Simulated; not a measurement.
Mt, configuration [Rn] 5f14 6d7 7s2 (a chosen configuration; the ground configuration is not known). Calculated with a radial shooting solver on a logarithmic mesh with Libxc functionals: Dirac Kohn-Sham, exchange-only LDA, spin-unpolarised, spherical densities, finite nucleus; open shells fill j = l - 1/2 first; Fermi nuclear charge, rms radius 6.02 fm (estimated from 0.836 A^(1/3) + 0.57 fm).

Unscreened Slater integrals over Kohn-Sham orbitals (eV). Large and small components are both included.

integral          value
F0(6d5/2,6d5/2)  11.751
F2(6d5/2,6d5/2)  6.0122
F4(6d5/2,6d5/2)  3.9410
F0(6d5/2,6d3/2)  12.310
F2(6d5/2,6d3/2)  6.3070
G2(6d5/2,6d3/2)  6.2698
G4(6d5/2,6d3/2)  4.1273
F0(6d5/2,7s1/2)  9.9533
G2(6d5/2,7s1/2)  3.8731
F0(6d5/2,6p3/2)  13.997
F2(6d5/2,6p3/2)  6.5640
G1(6d5/2,6p3/2)  7.3319
G3(6d5/2,6p3/2)  4.5653
F0(6d3/2,6d3/2)  12.953
F2(6d3/2,6d3/2)  6.7137
F0(6d3/2,7s1/2)  10.255
G2(6d3/2,7s1/2)  3.4879
F0(6d3/2,6p3/2)  14.966
F2(6d3/2,6p3/2)  7.3877
G1(6d3/2,6p3/2)  8.7406
G3(6d3/2,6p3/2)  5.4383
F0(7s1/2,7s1/2)  8.9843
F0(7s1/2,6p3/2)  11.025
G1(7s1/2,6p3/2)  1.4863
F0(6p3/2,6p3/2)  18.398
F2(6p3/2,6p3/2)  10.055

Run time: the run behind this took 0.27 s of wall time on one thread (processor not recorded).
